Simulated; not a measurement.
The numbers below are computed, except where a source is named.
Q: Species: Fm. Configuration: [Rn] 5f12 7s2. Level of theory: scalar-relativistic Kohn-Sham, LDA (Slater exchange, Perdew-Wang correlation), spin-unpolarised, spherical densities, finite nucleus; Fermi nuclear charge, rms radius 5.89 fm (estimated from 0.836 A^(1/3) + 0.57 fm); hard spherical wall at 2 bohr (a radial shooting solver on a logarithmic mesh with Libxc functionals). Some entries of the table are withheld. Estimate them.

orbital  occ.  eigenvalue (hartree)  <r> (bohr)  r(max) (bohr)
1s          2             -5231.865     0.01201       0.006927
2s          2             -1008.459     0.05035        0.04228
2p          6                   (1)     0.04812        0.03709
3s          2             -258.8625      0.1302         0.1204
3p          6             -204.9345         (2)            (3)
3d         10             -163.9290      0.1247         0.1029
4s          2             -66.73919      0.2798         0.2671
4p          6             -49.19758      0.3052         0.2898
4d         10             -33.59800      0.3155         0.2923
4f         14             -17.79378      0.3056         0.2498
5s          2             -13.19868      0.5701         0.5443
5p          6              -7.62719      0.6512         0.6113
5d         10              -2.40065      0.7623         0.6866
6s          2               0.14328       1.149          1.151
6p          6               1.81754       1.229            (4)
5f         12               2.33053      0.9768         0.8600
6d          0               3.94004       1.259          1.418
6f          0               6.85838       1.174          1.523
7s          2               6.95360       1.233            (5)
7p          0               9.19113       1.211          1.639

A: 
(1) 2p eigenvalue (hartree): -810.4528
(2) 3p <r> (bohr): 0.1364
(3) 3p r(max) (bohr): 0.1254
(4) 6p r(max) (bohr): 1.298
(5) 7s r(max) (bohr): 1.597

Time and hardware: the run behind this took 0.17 s on one thread (processor not recorded).
